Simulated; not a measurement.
```yaml
crystal:
  periodic: [false, false, false]
  atoms:
    - {symbol: Ti, position_ang: [-1.125105, 1.024960, -0.995993]}
    - {symbol: Ti, position_ang: [-1.259747, -0.497605, 1.117157]}
    - {symbol: Ti, position_ang: [0.840618, 1.197656, 1.455806]}
    - {symbol: Ti, position_ang: [1.020580, -1.198271, 2.112628]}
    - {symbol: Ti, position_ang: [-1.181598, 2.549629, 0.913136]}
    - {symbol: Ti, position_ang: [-0.091725, -2.729122, 0.663792]}
    - {symbol: Ti, position_ang: [1.143167, 1.875963, -1.045924]}
    - {symbol: Si, position_ang: [1.052595, -0.609097, -0.291540]}
    - {symbol: Si, position_ang: [0.617667, -0.074894, -2.605042]}
    - {symbol: Si, position_ang: [-1.016462, -1.539208, -1.324029]}
basis:
  gaussian: {orbitals: def2-TZVP, initial_orbitals: start.molden}
magnetization: {spin_polarized: true, initial_magnetization: 6}
hamiltonian: {xc: pbe0, dispersion: d4}
scf: {omitted_lower_state_checks: [starts]}
output: {orbitals: {seedname: orbitals}}
```

The file start.molden holds the orbitals of an earlier run on this structure, at another level or in another basis.

```sh
$ dft run in.yaml --threads 4 --pin off --events-out ev --progress --plain --max-ram 6963MiB
```

**Question.** Does this run fit into the memory that it is given?

**Answer.** No. It has 426 basis functions, and the program plans for 10 GiB where 7 GiB are given.

Time and hardware: the PBE0-D4/def2-TZVP single point behind this (10 atoms in its input) lasted 13 s of wall time on 4 threads of Arm Neoverse V2. The host was shared, so the time is rough. The program was a development build.
